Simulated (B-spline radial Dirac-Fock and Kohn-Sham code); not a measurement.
These are calculated numbers from an atomic code on a B-spline grid; the model is Dirac-Fock energy differences between relaxed states, corrected for Breit and QED terms. No correlation.

Q: An atom or ion in its tabulated ground configuration has these computed binding energies (the last is its least bound level). Which is it?

```tsv
level	binding energy (eV)
2s	39644.4
3s	13357.9
3p1/2	12872.4
3p3/2	10599.4
4p1/2	5868.7
4p3/2	5117.4
4d	4701.2
```

A: Mt⁶⁵⁺: Z = 109 with 44 electrons, [Kr] 4d8.

Q: Identify the element and charge state from the binding energies below (tabulated ground configuration; the least bound level is included).

```tsv
level	binding energy (eV)
2s	5782.1
2p3/2	5146.5
3s	1631.7
3d3/2	1190.2
3d5/2	1178.3
4s	667.5
4p	606.0
```

A: I²⁰⁺: Z = 53 with 33 electrons, [Ar] 3d10 4s2 4p3.

Q: Identify the element and charge state from the binding energies below (tabulated ground configuration; the least bound level is included).

```csv
level,binding energy (eV)
K,97391.9
L1,19167.4
L2,18454.7
M1,5980.8
N2,2390.5
N3,2212.7
N5,1947.8
```

A: At³⁹⁺: Z = 85 with 46 electrons, [Kr] 4d10. The hydrogen-like estimate √(E/Ry) = 84.6 for the K level lies 0.4 below Z (screening lowers it, relativity raises it); the outermost level, at 1947.8 eV, fixes the charge.
